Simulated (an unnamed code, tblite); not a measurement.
Removing an electron: GaMe2(OH) (C2H7GaO). Charge 0, multiplicity 1. Geometry: PBE0-D4/def2-SVP. The unnamed code, gas phase; energy differences of separate SCF runs; the oxidised species was run as a doublet alone.

```xyz
11

Ga   -0.280    0.017   -0.190
C    -0.686    1.038    1.429
H     0.016    0.836    2.251
H    -1.709    0.811    1.765
H    -0.648    2.116    1.201
C     1.358   -0.960   -0.668
H     2.213   -0.266   -0.712
H     1.277   -1.470   -1.640
H     1.590   -1.712    0.102
O    -1.645    0.033   -1.359
H    -1.487   -0.443   -2.180
```

The xTB rows come from tblite.

| level | −HOMO (eV) | vertical IE (eV) | −LUMO (eV) | HOMO–LUMO gap (eV) |
| --- | --- | --- | --- | --- |
| GFN1-xTB | 11.00 | 14.00 | 4.78 | 6.22 |
| GFN2-xTB | 10.61 | 13.75 | 5.73 | 4.88 |
| PBE-D4/def2-TZVP | 6.43 | 9.45 | 1.01 | 5.42 |
| r2SCAN-D4/def2-TZVP | 6.70 | 9.55 | 0.72 | 5.98 |
| PBE0-D4/def2-TZVP | 7.71 | 9.76 | 0.20 | 7.51 |

  Raw xTB energy differences between charge states are shifted by several eV; the methods need an empirical correction for them.

Hardware: 10 runs behind this (inputs of 11 atoms), on 1 to 4 threads of Intel Xeon 6975P-C. The unnamed code was a development build.
